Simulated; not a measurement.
Input:

Input:
```yaml
crystal:
  periodic: [false, false, false]
  atoms:
    - {symbol: I, position_ang: [-0.00000000, -0.00000000, -1.66521062]}
    - {symbol: I, position_ang: [0.00000000, 0.00000000, 1.66521062]}
basis:
  gaussian:
    orbitals: def2-TZVP
hamiltonian:
  xc: {name: HF}
total_charge: -1
magnetization: {spin_polarized: true, initial_magnetization: 1}
relax: {f_tol: 0.003, max_steps: 100}
```

Question: Which total energy does the run end on?

Answer: -593.42325 Eh (HF/def2-TZVP). The basis has 100 functions.
